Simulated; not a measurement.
Isolated molecules relaxed with PBE0-D4/def2-TZVP; ΔE leaves out vibrations. CCSD(T)/CBS is the MP2 limit (def2-TZVPP, def2-QZVPP) plus CCSD(T) − MP2 in def2-TZVPP, frozen cores. This one scheme is used for every species. Functionals use def2-TZVPP. B3LYP here is the variant with VWN-RPA as its local correlation; programs differ in this. One conformer a species, not always the lowest.

Reaction (ligand exchange at the Si–C bond): `F[SiH2]C[SiH](F)F` + `C#CO` → `C#CO[SiH2]F` + `C[SiH](F)F`

`F[SiH2]C[SiH](F)F`:

Cartesian coordinates in Å:
```
F -2.882 0.274 0.242
Si -1.516 -0.225 -0.428
C -0.099 0.405 0.604
Si 1.606 -0.025 0.057
F 1.761 -1.606 -0.006
F 1.847 0.525 -1.414
H -1.542 -1.706 -0.450
H -1.462 0.327 -1.801
H -0.168 1.499 0.651
H -0.226 0.030 1.627
H 2.681 0.501 0.919
```

`C#CO`:

Cartesian coordinates in Å:
```
C -0.451 -0.820 0.601
C -0.020 -0.015 -0.173
O 0.419 0.818 -1.072
H -0.831 -1.532 1.293
H 0.884 1.549 -0.649
```

`C#CO[SiH2]F`:

Cartesian coordinates in Å:
```
C -1.367 -1.467 1.108
C -0.355 -0.938 0.743
O 0.745 -0.377 0.356
Si 0.741 0.915 -0.698
F 2.273 1.263 -0.883
H -2.255 -1.945 1.441
H 0.047 2.057 -0.076
H 0.171 0.494 -1.991
```

`C[SiH](F)F`:

Cartesian coordinates in Å:
```
C 0.391 0.368 0.830
Si -0.382 -0.305 -0.698
F 0.016 -1.835 -0.875
F 0.179 0.465 -1.971
H 1.478 0.272 0.788
H 0.032 -0.170 1.711
H 0.143 1.425 0.951
H -1.856 -0.220 -0.737
```

```csv
level,ΔE (kJ/mol),difference from CCSD(T)/CBS
PBE0-D4,-86.9,9.8
B3LYP-D4,-97.8,-1.1
ωB97X-V,-93.8,2.9
revPBE,-87.4,9.3
BLYP,-101.1,-4.4
PBE0,-89.3,7.4
r2SCAN0,-96.3,0.4
BHLYP,-106.1,-9.4
CAM-B3LYP,-102.9,-6.2
LC-ωPBE,-90.2,6.5
RPA@PBE/def2-TZVPP,-96.7,0.0
HF/def2-SVP,-96.0,0.7
HF/def2-QZVPP,-114.9,-18.2
HF/CBS(def2),-115.1,-18.4
MP2/CBS(def2),-99.4,-2.7
CCSD/CBS(def2),-98.7,-2.0
CCSD(T)/CBS,-96.7,0
```

Largest T1 diagnostic among the species: 0.013.

Leaving LDA and LC-ωPBE aside and taking each functional with its dispersion term where it has one, the values, not all of them listed here, spread over 18.6 kJ/mol, from B2PLYP to revPBE-D4. At CCSD(T), def2-SVP lies +9.8 kJ/mol from the extrapolated value and def2-TZVPP −0.2 kJ/mol. From BLYP to BHLYP (50 % exact exchange), in def2-TZVPP and without D4, ΔE moves by −5.1 kJ/mol.

CCSD(T)/CBS has its own doubt, a few kJ/mol and more with outer-core shells, so smaller differences from it don't rank the levels.

Wall times of runs on species here (5 to 11 atoms): revPBE-D4/def2-TZVPP single point (4 runs), 0.4 to 10 s each on 2 to 4 threads; PBE0-D4/def2-TZVPP single point (4 runs), 0.45 to 11 s each on 2 to 4 threads; CCSD(T)/def2-SVP single point (4 runs), 0.3 to 17 s each on 2 to 4 threads; MP2/def2-QZVPP single point (3 runs), 13 to 58 s each on 2 to 4 threads; CCSD(T)/def2-QZVPP single point, 33 s on 4 threads; PBE0-D4/def2-TZVP vibrational analysis (4 runs), 10 s to 4.3 min each on 2 to 4 threads. They ran on various AMD EPYC, Arm Neoverse and Intel Xeon processors (where recorded). Some hosts were shared, so the times are rough. The program was a development build.
